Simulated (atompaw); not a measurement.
**Cutoff test, F, PAW (atompaw)**

atompaw 4.2.0.5 input, output lines left out:

```
F 9
LDA-PW scalarrelativistic loggrid 1500 logderivrange -5 5 251
2 2 0 0 0 0
2 1 4.5
0 0 0
c
v
v
2
1.15 0.95 0.80 0.85
y
-0.5
n
y
0.4
n
y
-0.2
y
0.4
n
custom rrkj vanderbiltortho gaussian
bessel
1.15
1.15
1.15
1.15
1.15
1.15
```

The pseudo-atom Hamiltonian at the reference potential is diagonalised in spherical Bessel functions j_l(qr) that vanish at 20 bohr, with q² up to the cutoff. All-electron valence levels (Ry): 2s -2.7876, 2p -1.4259.

Q: How do the lowest levels (Ry) of each channel move with the cutoff, and are there ghosts?

A:

```tsv
cutoff (Ry)	s #1	s #2	p #1	d #1	f #1	Σ f·Δε (mRy)
8	-2.4659	-0.1844	-0.4326	-0.0076	0.0433	5113.8
12	-2.6525	-0.1959	-0.6191	-0.0077	0.0433	3901.3
18	-2.7503	-0.2016	-0.9072	-0.0077	0.0433	2409.3
25	-2.7765	-0.2031	-1.1812	-0.0077	0.0433	1123.7
35	-2.7865	-0.2036	-1.3693	-0.0077	0.0433	257.6
40	-2.7874	-0.2036	-1.3963	-0.0077	0.0433	133.9
50	-2.7876	-0.2036	-1.4222	-0.0077	0.0433	17.3
60	-2.7876	-0.2036	-1.4253	-0.0077	0.0433	3.1
80	-2.7877	-0.2036	-1.4256	-0.0077	0.0433	1.7
100	-2.7877	-0.2036	-1.4259	-0.0077	0.0433	0.4
120	-2.7877	-0.2036	-1.4259	-0.0077	0.0433	0.2
400	-2.7877	-0.2036	-1.4260	-0.0077	0.0433	0.0
```

Result: no extra level below or beside the all-electron valence levels (s, p, d, f tested); 10 mRy is reached at 55 Ry and 1 mRy at 100 Ry.

Cost: the atompaw run behind this took 1 s of wall time on one thread (processor not recorded).
